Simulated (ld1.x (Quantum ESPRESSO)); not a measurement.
PBE TM dataset for gallium, scalar-relativistic all-electron reference.

Input for ld1.x (Quantum ESPRESSO) 7.5:

```
&input
   title='Ga', zed=31., rel=1, dft='PBE', iswitch=3,
   config='[Ar] 3d10 4s2 4p0.5',
   nld=3, rlderiv=1.00, eminld=-13.0, emaxld=5.0, deld=0.04
 /
 &inputp
   pseudotype=2, tm=.true., lloc=-1, rcloc=0.85,
   nlcc=.false.,
   file_pseudopw='Ga.UPF', file_wfcaegen='ae.wfc', file_wfcncgen='nc.wfc', file_beta='beta', file_chi='chi'
 /
3
3S  1  0   2.00   0.00  0.90  0.90  0.0
3P  2  1   6.00   0.00  0.75  0.75  0.0
3D  3  2  10.00   0.00  0.90  0.90  0.0
 &test
   configts(1)='3s2 3p6 3d10 4s2 4p0.5'
 /
```

Command:

```bash
ld1.x < Ga.in > Ga.out
```

Resulting log (shortened: banner, matrices, multipoles, cross overlaps and the repeated all-electron block are left out):

```
Program LD1 v.7.5
     --------------------------- All-electron run ----------------------------

     Ga
     scalar relativistic calculation

     atomic number is 31.00
     dft =PBE   lsd =0 sic =0 latt =0  beta=0.20 tr2=1.0E-14
     Exchange-correlation= PBE
                           (   1   4   3   4   0   0   0)
     mesh =1205 r(mesh) = 101.09016 a.u. xmin = -7.00 dx = 0.01250
     1 Ry =  13.60569312 eV, c = 137.03599908

     n l     nl                  e(Ry)          e(Ha)          e(eV)
     1 0     1S 1( 2.00)      -752.1721      -376.0860    -10233.8225
     2 0     2S 1( 2.00)       -93.0609       -46.5305     -1266.1581
     2 1     2P 1( 6.00)       -81.0450       -40.5225     -1102.6729
     3 0     3S 1( 2.00)       -11.1691        -5.5845      -151.9629
     3 1     3P 1( 6.00)        -7.5482        -3.7741      -102.6979
     3 2     3D 1(10.00)        -1.6896        -0.8448       -22.9888
     4 0     4S 1( 2.00)        -0.9134        -0.4567       -12.4272
     4 1     4P 1( 0.50)        -0.4132        -0.2066        -5.6219

     final scf error:  5.8E-15 reached in  29 iterations

     Etot =   -3887.729917 Ry,   -1943.864958 Ha,  -52895.260192 eV

     Ekin =    3953.845768 Ry,    1976.922884 Ha,   53794.812178 eV
     Encl =   -9360.492638 Ry,   -4680.246319 Ha, -127355.990318 eV
     Eh   =    1669.688649 Ry,     834.844325 Ha,   22717.271373 eV
     Exc  =    -150.771696 Ry,     -75.385848 Ha,   -2051.353425 eV

     normalization and overlap integrals

     s(1S/1S) =  1.000000  <r> =   0.0486  <r2> =    0.0032  r(max) =   0.0319
     s(2S/2S) =  1.000000  <r> =   0.2178  <r2> =    0.0560  r(max) =   0.1833
     s(2P/2P) =  1.000000  <r> =   0.1907  <r2> =    0.0446  r(max) =   0.1464
     s(3S/3S) =  1.000000  <r> =   0.6518  <r2> =    0.4907  r(max) =   0.5647
     s(3P/3P) =  1.000000  <r> =   0.6792  <r2> =    0.5442  r(max) =   0.5647
     s(3D/3D) =  1.000000  <r> =   0.8094  <r2> =    0.8589  r(max) =   0.5305
     s(4S/4S) =  1.000000  <r> =   2.2812  <r2> =    6.0200  r(max) =   1.8748
     s(4P/4P) =  1.000000  <r> =   3.0942  <r2> =   11.3185  r(max) =   2.4073

     ------------------------ End of All-electron run ------------------------

     --------------------- Generating NC pseudopotential ---------------------

      Generating local potential from pseudized AE potential:
      Matching radius rcloc =   0.8500

      Local pseudo, rcloc= 0.853 Estimated cut-off energy=    33.85 Ry

      Wfc   3S  rcut= 0.897  Using Troullier-Martins method

      Wfc   3P  rcut= 0.753  Using Troullier-Martins method

      Wfc   3D  rcut= 0.897  Using Troullier-Martins method

     ------------------- End of pseudopotential generation -------------------

     Computing logarithmic derivative in   0.99729
     Computing logarithmic derivative in   0.99729
     Computing the partial wave expansion
     R is outside the sphere for l=    0 j= 0.00
     R is outside the sphere for l=    1 j= 0.00
     R is outside the sphere for l=    2 j= 0.00

     ---------------------- Testing the pseudopotential ----------------------

     Ga
     scalar relativistic calculation

     atomic number is 31.00   valence charge is 21.00
     dft =PBE   lsd =0 sic =0 latt =0  beta=0.20 tr2=1.0E-14
     mesh =1205 r(mesh) = 101.09016 xmin = -7.00 dx = 0.01250

     n l     nl             e AE (Ry)        e PS (Ry)    De AE-PS (Ry)
     1 0     3S   1( 2.00)      -11.16907      -11.16911        0.00005
     2 1     3P   1( 6.00)       -7.54816       -7.54839        0.00023
     3 2     3D   1(10.00)       -1.68964       -1.68966        0.00002
     2 0     4S   1( 2.00)       -0.91338       -0.93010        0.01672  !
     3 1     4P   1( 0.50)       -0.41320       -0.41113       -0.00207

     eps = 5.3E-15  iter = 18

     Etot =   -3887.729917 Ry,   -1943.864958 Ha,  -52895.260192 eV
     Etotps =  -516.023157 Ry,    -258.011578 Ha,   -7020.852717 eV

     Ekin =     315.048447 Ry,     157.524224 Ha,    4286.452494 eV
     Encl =   -1175.851121 Ry,    -587.925561 Ha,  -15998.269515 eV
     Ehrt =     443.196146 Ry,     221.598073 Ha,    6029.990753 eV
     Ecxc =     -45.212080 Ry,     -22.606040 Ha,    -615.141682 eV
     Epseu=     -53.204549 Ry,     -26.602275 Ha,    -723.884767 eV

     ---------------------- End of pseudopotential test ----------------------
```

Generation and configuration tests took about 1.6 s on one core of a shared server CPU.

Transferability test of the new file with ld1.x, input:

```
&input
   title='Ga', zed=31., rel=1, dft='PBE', iswitch=2,
   config='[Ar] 3d10 4s2 4p0.5'
 /
 &test
   file_pseudo='Ga.UPF', nconf=8,
   configts(1)='3s2 3p6 3d10 4s2 4p0.5',
   configts(2)='3s2 3p6 3d10 4s2 4p1',
   configts(3)='3s2 3p6 3d10 4s2 4p0',
   configts(4)='3s2 3p6 3d10 4s1 4p0',
   configts(5)='3s2 3p6 3d9 4s0 4p0',
   configts(6)='3s2 3p6 3d10 4s0 4p0',
   configts(7)='3s2 3p6 3d10 4s1 4p1',
   configts(8)='3s2 3p6 3d10 4s2 4p1.3'
 /
```

```bash
ld1.x < Ga.test.in > Ga.test.out
```

Pseudopotential blocks of its output, shortened (energy terms left out):

```
     ---------------------- Testing the pseudopotential ----------------------

     n l     nl             e AE (Ry)        e PS (Ry)    De AE-PS (Ry)
     1 0     3S   1( 2.00)      -11.16907      -11.16911        0.00005
     2 1     3P   1( 6.00)       -7.54816       -7.54839        0.00023
     3 2     3D   1(10.00)       -1.68964       -1.68966        0.00002
     2 0     4S   1( 2.00)       -0.91338       -0.93010        0.01672  !
     3 1     4P   1( 0.50)       -0.41320       -0.41113       -0.00207

     eps = 4.6E-15  iter = 18

     Etot =   -3887.729917 Ry,   -1943.864958 Ha,  -52895.260192 eV
     Etotps =  -516.023157 Ry,    -258.011578 Ha,   -7020.852713 eV

     ---------------------- End of pseudopotential test ----------------------

          ---------------------- Testing the pseudopotential ----------------------

     n l     nl             e AE (Ry)        e PS (Ry)    De AE-PS (Ry)
     1 0     3S   1( 2.00)      -10.88704      -10.88792        0.00088
     2 1     3P   1( 6.00)       -7.26602       -7.26708        0.00106
     3 2     3D   1(10.00)       -1.40782       -1.40856        0.00073
     2 0     4S   1( 2.00)       -0.65769       -0.67387        0.01618  !
     3 1     4P   1( 1.00)       -0.18956       -0.18825       -0.00131

     eps = 3.8E-15  iter = 16

     Etot =   -3887.879138 Ry,   -1943.939569 Ha,  -52897.290452 eV
     Etotps =  -516.171550 Ry,    -258.085775 Ha,   -7022.871707 eV
     dEtot_ae =      -0.149221 Ry
     dEtot_ps =      -0.148393 Ry,   Delta E=      -0.000828 Ry

     ---------------------- End of pseudopotential test ----------------------

          ---------------------- Testing the pseudopotential ----------------------

     n l     nl             e AE (Ry)        e PS (Ry)    De AE-PS (Ry)
     1 0     3S   1( 2.00)      -11.49565      -11.49463       -0.00101
     2 1     3P   1( 6.00)       -7.87490       -7.87408       -0.00082
     3 2     3D   1(10.00)       -2.01549       -2.01464       -0.00084
     2 0     4S   1( 2.00)       -1.20034       -1.21786        0.01752  !
     3 1     4P   1( 0.00)       -0.66647       -0.66351       -0.00296

     eps = 7.2E-15  iter = 23

     Etot =   -3887.461073 Ry,   -1943.730537 Ha,  -52891.602393 eV
     Etotps =  -515.755525 Ry,    -257.877762 Ha,   -7017.211394 eV
     dEtot_ae =       0.268843 Ry
     dEtot_ps =       0.267632 Ry,   Delta E=       0.001211 Ry

     ---------------------- End of pseudopotential test ----------------------

          ---------------------- Testing the pseudopotential ----------------------

     n l     nl             e AE (Ry)        e PS (Ry)    De AE-PS (Ry)
     1 0     3S   1( 2.00)      -12.38148      -12.38992        0.00844  !
     2 1     3P   1( 6.00)       -8.76072       -8.76943        0.00871  !
     3 2     3D   1(10.00)       -2.89274       -2.90168        0.00894  !
     2 0     4S   1( 1.00)       -1.91606       -1.94213        0.02607  !
     3 1     4P   1( 0.00)       -1.30377       -1.30310       -0.00067

     eps = 4.3E-15  iter = 14

     Etot =   -3885.908206 Ry,   -1942.954103 Ha,  -52870.474558 eV
     Etotps =  -514.180824 Ry,    -257.090412 Ha,   -6995.786500 eV
     dEtot_ae =       1.821710 Ry
     dEtot_ps =       1.842333 Ry,   Delta E=      -0.020622 Ry

     ---------------------- End of pseudopotential test ----------------------

          ---------------------- Testing the pseudopotential ----------------------

     n l     nl             e AE (Ry)        e PS (Ry)    De AE-PS (Ry)
     1 0     3S   1( 2.00)      -15.14545      -15.17565        0.03020  !
     2 1     3P   1( 6.00)      -11.50536      -11.53325        0.02789  !
     3 2     3D   1( 9.00)       -5.56487       -5.58954        0.02467  !
     2 0     4S   1( 0.00)       -3.74360       -3.79612        0.05252  !
     3 1     4P   1( 0.00)       -2.94776       -2.94871        0.00095

     eps = 8.7E-15  iter = 14

     Etot =   -3878.914899 Ry,   -1939.457449 Ha,  -52775.325765 eV
     Etotps =  -507.132757 Ry,    -253.566379 Ha,   -6899.892670 eV
     dEtot_ae =       8.815018 Ry
     dEtot_ps =       8.890399 Ry,   Delta E=      -0.075381 Ry

     ---------------------- End of pseudopotential test ----------------------

          ---------------------- Testing the pseudopotential ----------------------

     n l     nl             e AE (Ry)        e PS (Ry)    De AE-PS (Ry)
     1 0     3S   1( 2.00)      -13.35950      -13.37975        0.02025  !
     2 1     3P   1( 6.00)       -9.73803       -9.75854        0.02050  !
     3 2     3D   1(10.00)       -3.85756       -3.87866        0.02110  !
     2 0     4S   1( 0.00)       -2.68834       -2.72471        0.03637  !
     3 1     4P   1( 0.00)       -1.99942       -2.00189        0.00247

     eps = 3.9E-15  iter =  8

     Etot =   -3883.609747 Ry,   -1941.804873 Ha,  -52839.202424 eV
     Etotps =  -511.851132 Ry,    -255.925566 Ha,   -6964.089431 eV
     dEtot_ae =       4.120170 Ry
     dEtot_ps =       4.172024 Ry,   Delta E=      -0.051854 Ry

     ---------------------- End of pseudopotential test ----------------------

          ---------------------- Testing the pseudopotential ----------------------

     n l     nl             e AE (Ry)        e PS (Ry)    De AE-PS (Ry)
     1 0     3S   1( 2.00)      -11.63431      -11.64434        0.01003  !
     2 1     3P   1( 6.00)       -8.01339       -8.02367        0.01028  !
     3 2     3D   1(10.00)       -2.14975       -2.15972        0.00997  !
     2 0     4S   1( 1.00)       -1.28054       -1.30390        0.02337  !
     3 1     4P   1( 1.00)       -0.73071       -0.73119        0.00048

     eps = 5.4E-15  iter = 17

     Etot =   -3886.919219 Ry,   -1943.459609 Ha,  -52884.230082 eV
     Etotps =  -515.191945 Ry,    -257.595972 Ha,   -7009.543502 eV
     dEtot_ae =       0.810698 Ry
     dEtot_ps =       0.831212 Ry,   Delta E=      -0.020514 Ry

     ---------------------- End of pseudopotential test ----------------------

          ---------------------- Testing the pseudopotential ----------------------

     n l     nl             e AE (Ry)        e PS (Ry)    De AE-PS (Ry)
     1 0     3S   1( 2.00)      -10.74610      -10.74747        0.00138
     2 1     3P   1( 6.00)       -7.12502       -7.12658        0.00155
     3 2     3D   1(10.00)       -1.26683       -1.26803        0.00120
     2 0     4S   1( 2.00)       -0.52577       -0.54189        0.01613  !
     3 1     4P   1( 1.30)       -0.07511       -0.07431       -0.00080

     eps = 8.0E-15  iter = 13

     Etot =   -3887.918382 Ry,   -1943.959191 Ha,  -52897.824395 eV
     Etotps =  -516.210480 Ry,    -258.105240 Ha,   -7023.401381 eV
     dEtot_ae =      -0.188465 Ry
     dEtot_ps =      -0.187324 Ry,   Delta E=      -0.001142 Ry

     ---------------------- End of pseudopotential test ----------------------
```
